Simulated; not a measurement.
Gas-phase electronic energies from the program, PBE0-D4/def2-TZVP geometries. CCSD(T)/CBS adds triple-zeta CCSD(T) − MP2 to the extrapolated MP2 energy (def2 sets, frozen cores). This one scheme is used for every species. DFT in def2-TZVPP. B3LYP here is the variant with VWN-RPA as its local correlation; programs differ in this. For Ge outer-core shells are correlated without core-valence functions, which leaves a few kJ/mol of doubt a bond. Scalar relativity is left out up to krypton. One conformer a species, not always the lowest.

Reaction (ligand exchange at a Ge–C bond): `FC[CH](Cl)[GeH3]` + `O=CO` → `O=C[O][GeH3]` + `FCCCl`

Task: Is it downhill or uphill in electronic energy at CCSD(T)/CBS, and by how much? (Best estimate.)

Result: the program gave: Downhill: ΔE = -52.4 kJ/mol.

Task: What do these levels give: PBE-D4, r2SCAN-D4, B3LYP-D4, ωB97M-V, B2PLYP, PBE, PBE0, B3LYP, SCS-MP2/def2-TZVPP, CCSD(T)/def2-TZVPP, HF/def2-QZVPP, SCS-MP2/def2-QZVPP? (Estimate.)

Result: the program gave: PBE-D4 -47.5, r2SCAN-D4 -55.3, B3LYP-D4 -57.6, ωB97M-V -55.0, B2PLYP -61.5, PBE -50.5, PBE0 -52.8, B3LYP -62.5, SCS-MP2/def2-TZVPP -60.3, CCSD(T)/def2-TZVPP -55.9, HF/def2-QZVPP -79.8, SCS-MP2/def2-QZVPP -59.1 kJ/mol.

Largest T1 diagnostic among the species: 0.016.

In def2-TZVPP, CCSD(T) changes the Hartree–Fock value by +22.5 kJ/mol (the triples alone add +1.9 kJ/mol) and MP2 changes it by +24.5 kJ/mol. The D4 term adds +5.0 kJ/mol with B3LYP and +2.8 kJ/mol with PBE0; it sums over pairs of atoms, weighted by their polarisabilities, and B3LYP, whose exchange is more repulsive, gets the larger term.

Wall-clock times of runs on species here (5 to 11 atoms): PBE-D4/def2-TZVPP single point (4 runs), 1.4 to 4.8 s each on 2 threads; CCSD(T)/def2-QZVPP single point (2 runs), 8 s to 8 min each on 2 threads, plus one NVIDIA H100 GPU for one of the runs. They ran on various AMD EPYC and Intel Xeon processors. The hosts and some GPUs were shared, so the times are rough. The program was a development build.
